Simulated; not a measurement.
YC4⁺, relaxed as a singlet with RKS B3LYP-D4/def2-SVP, starting from the GFN1-xTB geometry. Force threshold 0.02 eV/Å.

In the def2 sets Y takes a core potential; there is no spin–orbit coupling. The restricted singlet is unstable towards broken spin symmetry in Hartree–Fock (as tested in another run); at B3LYP-D4/def2-SVP this wasn't settled. The relaxation made no stability test and no search for a lower SCF solution. No other spin state of charge 1 was run. The structure comes from a short search, and lower isomers may exist.

Start:

```xyz
5

Y    -1.085    0.748    0.855
C     1.021   -0.371    0.096
C    -1.046   -0.031   -1.220
C     0.127   -0.413   -1.000
C     0.983    0.066    1.269
```

```json
{"step": "1", "energy (eV)": "-5175.7412", "largest force component (eV/Å)": "2.287", "SCF passes": "17"}
{"step": "2", "energy (eV)": "-5175.9070", "largest force component (eV/Å)": "1.774", "SCF passes": "22"}
{"step": "3", "energy (eV)": "-5175.9784", "largest force component (eV/Å)": "0.463", "SCF passes": "22"}
{"step": "4 (rejected)", "energy (eV)": "-5175.9704", "largest force component (eV/Å)": "0.254", "SCF passes": "22"}
{"step": "5", "energy (eV)": "-5175.9881", "largest force component (eV/Å)": "0.048", "SCF passes": "22"}
{"step": "6", "energy (eV)": "-5175.9881", "largest force component (eV/Å)": "0.005", "SCF passes": "15"}
```

Force components are those of the run's own axes.

End:

```xyz
5

Y    -1.031    0.708    0.813
C     0.965   -0.343    0.117
C    -1.080   -0.041   -1.297
C     0.094   -0.384   -0.951
C     1.052    0.060    1.319
```

By distances, no bond broke or formed. The bond that changes most is Y1–C2, from 2.50 to 2.36 Å (atoms count from 1).

No frequencies were taken in this run, so the end may be a saddle point.

Run time 11 s (4 threads of Intel Xeon Platinum 8259CL on a shared host).
